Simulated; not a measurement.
Relaxation of ZnMe(nPr) (C4H10Zn) with RKS PBE-D4/def2-SVP.

```sh
$ dft run in.yaml --threads 4 --pin off --events-out ev --progress --plain --max-ram 4787MiB
```

```yaml
crystal:
  periodic: [false, false, false]
  atoms:
    - {symbol: C, position_ang: [0.424450, 0.471290, 3.538950]}
    - {symbol: C, position_ang: [0.464590, 0.517540, -0.573360]}
    - {symbol: C, position_ang: [-0.491110, -0.550670, -1.109250]}
    - {symbol: C, position_ang: [-0.510200, -0.562520, -2.638130]}
    - {symbol: Zn, position_ang: [0.503490, 0.565160, 1.488430]}
    - {symbol: H, position_ang: [0.613100, -0.537070, 3.896730]}
    - {symbol: H, position_ang: [-0.550020, 0.769960, 3.914980]}
    - {symbol: H, position_ang: [1.161850, 1.120320, 4.002470]}
    - {symbol: H, position_ang: [1.459560, 0.319370, -0.977530]}
    - {symbol: H, position_ang: [0.160360, 1.483880, -0.980850]}
    - {symbol: H, position_ang: [-1.507000, -0.365800, -0.748000]}
    - {symbol: H, position_ang: [-0.189140, -1.540370, -0.754860]}
    - {symbol: H, position_ang: [0.485400, -0.764070, -3.028570]}
    - {symbol: H, position_ang: [-1.187340, -1.328950, -3.010040]}
    - {symbol: H, position_ang: [-0.837980, 0.401940, -3.020970]}
basis:
  gaussian: {orbitals: def2-SVP}
hamiltonian: {xc: pbe, dispersion: d4}
scf: {lower_state_search: "off"}
output: {orbitals: {seedname: orbitals}}
relax: {f_tol: 0.02, max_steps: 100}
```

It took 8.5 s on 4 threads of AMD EPYC 7B13 on a shared host.

Positions (Å) and forces (eV/Å) at steps 1, 2, 3, 4, 7 of 7:

```xyz
15
step=1 energy=-52707.1199 eV
C     0.424    0.471    3.539    0.100    0.115   -1.615
C     0.465    0.518   -0.573   -0.371   -0.413    1.383
C    -0.491   -0.551   -1.109    0.400    0.461   -0.417
C    -0.510   -0.563   -2.638   -0.120   -0.144    0.730
Zn    0.503    0.565    1.488   -0.075   -0.095    0.022
H     0.613   -0.537    3.897    0.153   -0.787    0.137
H    -0.550    0.770    3.915   -0.762    0.243    0.154
H     1.162    1.120    4.002    0.584    0.519    0.237
H     1.460    0.319   -0.978    0.721   -0.039   -0.074
H     0.160    1.484   -0.981   -0.121    0.715   -0.074
H    -1.507   -0.366   -0.748   -0.564   -0.020    0.270
H    -0.189   -1.540   -0.755    0.049   -0.569    0.269
H     0.485   -0.764   -3.029    0.644   -0.119   -0.328
H    -1.187   -1.329   -3.010   -0.439   -0.492   -0.369
H    -0.838    0.402   -3.021   -0.200    0.627   -0.324
15
step=2 energy=-52707.3185 eV
C     0.427    0.474    3.472    0.057    0.065   -0.717
C     0.458    0.511   -0.513   -0.109   -0.119    0.579
C    -0.490   -0.549   -1.098    0.157    0.180   -0.180
C    -0.514   -0.568   -2.632    0.007    0.005    0.299
Zn    0.484    0.540    1.485   -0.069   -0.080    0.016
H     0.622   -0.554    3.823    0.030   -0.174    0.090
H    -0.567    0.783    3.838   -0.167    0.049    0.090
H     1.184    1.142    3.918    0.119    0.104    0.094
H     1.494    0.339   -0.869    0.134   -0.005   -0.077
H     0.172    1.522   -0.869   -0.021    0.131   -0.075
H    -1.521   -0.380   -0.731   -0.170   -0.002    0.093
H    -0.202   -1.555   -0.737    0.018   -0.171    0.093
H     0.493   -0.771   -3.035    0.185   -0.030   -0.111
H    -1.199   -1.341   -3.023   -0.119   -0.133   -0.083
H    -0.842    0.408   -3.029   -0.052    0.180   -0.111
15
step=3 energy=-52707.3451 eV
C     0.429    0.475    3.428   -0.001   -0.004   -0.085
C     0.448    0.501   -0.480   -0.008   -0.008    0.065
C    -0.493   -0.553   -1.086    0.026    0.030   -0.085
C    -0.505   -0.558   -2.621   -0.018   -0.021    0.059
Zn    0.458    0.510    1.478    0.005    0.004    0.004
H     0.629   -0.550    3.802   -0.002    0.006    0.042
H    -0.563    0.791    3.811    0.002   -0.002    0.041
H     1.194    1.152    3.860    0.002    0.001    0.024
H     1.490    0.337   -0.839   -0.003    0.002   -0.023
H     0.166    1.518   -0.837    0.001   -0.002   -0.023
H    -1.532   -0.391   -0.718   -0.005   -0.006   -0.009
H    -0.211   -1.567   -0.723   -0.006   -0.006   -0.010
H     0.509   -0.761   -3.027   -0.001    0.002    0.006
H    -1.192   -1.330   -3.027    0.004    0.005   -0.011
H    -0.828    0.426   -3.021    0.003   -0.001    0.007
15
step=4 energy=-52707.3464 eV
C     0.432    0.478    3.432   -0.001   -0.002   -0.009
C     0.442    0.495   -0.475   -0.004   -0.003   -0.012
C    -0.496   -0.556   -1.093   -0.015   -0.017   -0.021
C    -0.503   -0.556   -2.626    0.009    0.010    0.020
Zn    0.454    0.505    1.483   -0.006   -0.007    0.001
H     0.635   -0.542    3.820    0.000    0.011    0.008
H    -0.556    0.797    3.827    0.009   -0.001    0.007
H     1.200    1.158    3.859   -0.001   -0.001    0.005
H     1.483    0.332   -0.837   -0.002    0.002   -0.001
H     0.161    1.512   -0.835    0.002   -0.002    0.000
H    -1.537   -0.397   -0.730    0.006   -0.002   -0.002
H    -0.217   -1.573   -0.735   -0.003    0.006   -0.001
H     0.513   -0.758   -3.028   -0.007    0.002   -0.001
H    -1.188   -1.326   -3.040    0.009    0.010    0.007
H    -0.823    0.430   -3.023    0.004   -0.006   -0.001
15
step=7 energy=-52707.3472 eV
C     0.444    0.490    3.446   -0.001   -0.001    0.001
C     0.419    0.471   -0.463   -0.004   -0.005   -0.001
C    -0.511   -0.571   -1.107    0.002    0.002    0.004
C    -0.492   -0.545   -2.639    0.000    0.001   -0.004
Zn    0.431    0.480    1.496    0.003    0.003    0.000
H     0.654   -0.520    3.855    0.000    0.000    0.000
H    -0.533    0.820    3.856    0.000    0.000    0.000
H     1.221    1.178    3.841    0.000   -0.001   -0.002
H     1.463    0.314   -0.818    0.001    0.000    0.000
H     0.142    1.492   -0.816    0.000    0.001    0.001
H    -1.557   -0.417   -0.758    0.000    0.000    0.001
H    -0.237   -1.593   -0.761    0.000   -0.001    0.001
H     0.530   -0.740   -3.028    0.000    0.000   -0.001
H    -1.170   -1.306   -3.079    0.000    0.000    0.001
H    -0.804    0.448   -3.025    0.000    0.000   -0.001
```
